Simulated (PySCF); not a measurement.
The same groups moved round the core (benzothiophene ethynyl+boryl). Gas-phase values, no solvent. One relaxed conformer stands for each flexible species; it need not be the lowest. Strings in code marks are SMILES.

The four lowest singlet excitations (Tamm–Dancoff). All values below come from PBE0-D3(BJ)/def2-TZVP // PBE0-D3(BJ)/def2-SVP in PySCF 2.14.0. Excitations are Tamm–Dancoff values on a coarser integration grid. The basis has no diffuse functions, so Rydberg states are missing or too high.

```
state  energy (eV)  wavelength (nm)  oscillator strength
-----  -----------  ---------------  -------------------
S1            3.78              328                0.050
S2            4.35              285                0.047
S3            4.90              253                0.098
S4            5.12              242                0.000
```

Task: Identify which member gives these states.
A) `Bc1cc(C#C)cc2ccsc12`
B) `Bc1cc(C#C)c2sccc2c1`
C) `Bc1cc2ccsc2cc1C#C`
D) `Bc1cc(C#C)cc2sccc12`

Result: B, `Bc1cc(C#C)c2sccc2c1`
